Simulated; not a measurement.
Spin states of RuN, started linear. Each multiplicity (6, 8) was relaxed separately, from its own PBE0/def2-TZVP with def2 ECPs geometry; that of the sextet:

```xyz
2

Ru    -0.0191     0.0169    -0.8561
N      0.0191    -0.0169     0.8561
```

Charge 0. Energies are electronic, without zero-point terms. Runs at multiplicity 2, 4 are not shown (unconverged, doubtful or too high), so this orders the listed states alone. The multiplicity alone is fixed; the spatial state is the one that the search reached.

Q: What spin state does frozen-core CCSD(T)/def2-TZVP with def2 ECPs (unrestricted) prefer here?

A: Sextet < octet. The sextet is the lower of the two; the octet lies 65.6 kcal/mol above it. Both are excited states: the known ground state of RuN is a doublet, which is not among those listed.

```csv
state,ΔE (kcal/mol),<S²> of the reference,point group,bonding,Hessian
sextet,0.0,8.82,C∞v,same bonds,minimum
octet,65.6,15.77,C∞v,same bonds,minimum
```

- sextet: Distances (Å): Ru1–N2 1.715.
- octet: Bonds (Å): Ru1–N2 2.220.

Frozen orbitals beyond the core potentials: 1. Spin–orbit coupling is left out, which matters for heavy atoms.
sextet: The T1 diagnostic is 0.067, a warning sign for a single-reference method.
